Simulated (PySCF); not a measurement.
## What settings do to a single point of [OsO3Cl]+

The sound run of [OsO3Cl]+ (singlet) uses PySCF 2.14.0, RKS TPSS, Os def2-SVP with ECP60, O def2-SVP, Cl def2-SVP; non-relativistic Hamiltonian with scalar-relativistic core potentials where named; density fitting; no spin-orbit coupling, grid (50, 194), threshold 1e-8 Eh and 55 cycles, at the relaxed geometry:

```xyz
5

Os    0.0804   -0.0804    0.0804
O     1.0677    0.8836    1.0677
O    -0.8836   -1.0677    1.0677
O     1.0677   -1.0677   -0.8836
Cl   -1.1898    1.1898   -1.1898
```

There Os1 has a Mulliken charge of 1.31 e and the dipole about the centre of mass is 1.95 D. Each run below changes one thing and starts from free metal ions and neutral atoms unless it says otherwise; with 55 cycles, smearing, a level shift and second-order steps follow where DIIS fails, and their cycles count. Energy shifts count from the sound run.

```
          change        outcome  cycles  energy shift (eV)  largest force component (eV/Å)  charge on Os1 (e)  dipole about the centre of mass (D)
threshold 0.0001      converged      12             0.0013                            0.06               1.31                                 1.87
   cycle limit 5  not converged       5                  –                               –                  –                                    –
```

Task: One further run converged with energy shift (eV) 3.02, largest force component (eV/Å) 3.87, charge on Os1 (e) 1.21, dipole about the centre of mass (D) 1.87. Which change was it?
A. start from a density of up to 30 smeared cycles (not counted)
B. grid (10, 14)
C. all coordinates × 1.12

Result: C.

Task: And the other changes listed?

Result: 
```tsv
change	outcome	cycles	energy shift (eV)	largest force component (eV/Å)	charge on Os1 (e)	dipole about the centre of mass (D)
grid (10, 14)	converged	64	-19.17	6.73	0.86	2.04
start from a density of up to 30 smeared cycles (not counted)	converged	10	0.0000	0.00	1.31	1.95
```

Unsound on purpose, so not properties of the compound: grid (10, 14).

Forces carry noise of the integration grid, about 0.01 to 0.03 eV/Å.

No frequency check is given that shows the relaxed geometry to be a minimum.

Run times: 7 timed runs behind this (inputs of 5 atoms; 1 unconverged or failed) lasted 1.9 to 31 s of wall time each (median 8.9 s), on 2 threads of Arm Neoverse N1. The hosts were shared with other jobs, which can slow a run.
